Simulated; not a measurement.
The gradient vanishes at this geometry of Mo(O)Cl4 (point group C4v).

```xyz
6

Mo     0.1394    -0.1282     0.1008
O      1.2207    -1.1215     0.8823
Cl    -1.1406    -1.4351    -1.3591
Cl     0.4606     2.0598     0.8675
Cl     1.1459     0.6601    -1.8597
Cl    -1.8259    -0.0351     1.3683
```
Charge 0, spin multiplicity 3.

**Question.** Is this stationary point a minimum or a saddle point for PBE/def2-TZVP with def2 ECPs, unrestricted? Give the evidence from the Hessian.

**Answer.** Minimum. Vibrational wavenumbers (cm⁻¹): 67, 67, 71, 127, 136, 219 (the lowest ones). At this level the state lies 71.8 kJ/mol above the end found at multiplicity 1, a trigonal bipyramid (C3v) with O axial. The known singlet molecule is a square pyramid, so this difference is not its singlet–triplet gap. At the triplet geometry <S²> = 2.01. Spin–orbit coupling is left out, which matters for heavy atoms.
